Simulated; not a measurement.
Reactions of `CC[S][SnH3]`.

Isolated molecules relaxed with PBE0-D4/def2-TZVP; ΔE leaves out vibrations. CCSD(T)/CBS adds triple-zeta CCSD(T) − MP2 to the extrapolated MP2 energy (def2 sets, frozen cores). This one scheme is used for every species. Functionals use def2-TZVPP. def2 core potentials past Kr. For As, Sn outer-core shells are correlated without core-valence functions, which leaves a few kJ/mol of doubt a bond. Scalar relativity is left out up to krypton. Each species was taken in one conformer, which may not be the lowest.

```csv
reaction,CCSD(T)/CBS(def2) (kJ/mol)
`CC[S][SnH3]` + silanol → `[SiH3][O][SnH3]` + `CCS`,?
`CC[S][SnH3]` + ethanol → `CC[O][SnH3]` + `CCS`,41
`CC[S][SnH3]` + `[CH3][ZnH]` → `CC[CH2][ZnH]` + `[SH][SnH3]`,7
`CC[S][SnH3]` + `CNBF` → `FBN[CH2][SnH3]` + `CCS`,86
`CC[S][SnH3]` + `N=C=O` → `O=C=[N][SnH3]` + `CCS`,?
`CC[S][SnH3]` + `C=CCS` → `C=CCSCC` + `[SH][SnH3]`,-18
`CC[S][SnH3]` + H–F → `[F][SnH3]` + `CCS`,9
`CC[S][SnH3]` + `C=C1C=C1O` → `C=C1C=C1OC` + `C[S][SnH3]`,49
`CC[S][SnH3]` + `C[AsH][SiH3]` → `C[As](C)[SiH3]` + `C[S][SnH3]`,?
```

Q: Fill in the missing values. (An estimate is asked.)

A: the program gave: `CC[S][SnH3]` + silanol → `[SiH3][O][SnH3]` + `CCS`: +22.2 kJ/mol; `CC[S][SnH3]` + `N=C=O` → `O=C=[N][SnH3]` + `CCS`: +10.2 kJ/mol; `CC[S][SnH3]` + `C[AsH][SiH3]` → `C[As](C)[SiH3]` + `C[S][SnH3]`: -9.5 kJ/mol.

Largest T1 diagnostic: 0.018, for `N=C=O`.

Wall times of runs on species here: PBE0-D4/def2-TZVP vibrational analysis (19 runs), 1.2 s to 3.5 min each. They ran on 2 to 4 threads of various AMD EPYC, Arm Neoverse and Intel Xeon processors (where recorded), plus one NVIDIA H100 GPU for one of the runs. Some shared hosts and GPUs; development build.
